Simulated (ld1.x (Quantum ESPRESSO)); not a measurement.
## Pb (Z = 82): ultrasoft pseudisation with LDA (PZ), scalar-relativistic reference atom.

Pb, ultrasoft, made with ld1.x (Quantum ESPRESSO) 7.5 (LDA (PZ), scalar-relativistic). Core [Xe] 4f14 5d10, reference 6s2 6p2. Waves: 6s (bound): rcut 1.50, rcutus 2.05 bohr; 6s channel at -0.45 Ry: rcut 1.50, rcutus 2.05 bohr; 6p (bound): rcut 2.30, rcutus 2.45 bohr; 6p channel at 2.6 Ry: rcut 2.30, rcutus 2.45 bohr; 6d channel at 0.45 Ry: rcut 2.00, rcutus 2.40 bohr; 6d channel at 3.2 Ry: rcut 2.00, rcutus 2.40 bohr. Local part: all-electron potential smoothed inside 2.10 bohr (lloc = -1). Core correction: Bessel-smoothed model core inside 1.20 bohr. Augmentation charge: built from norm-conserving waves at rcut, not smoothed further.

Calculated quality:

- Configuration tests: test run stopped at test 6 of 9 (negative rho)
- Lowest eigenvalue of the overlap operator: 0.44 (s channel)

A Bessel basis up to 400 Ry misses an occupied level by 0.10 Ry, so cutoffs and ghosts were not judged.

Generation and tests took about 1.4 s on one core of a shared server CPU.
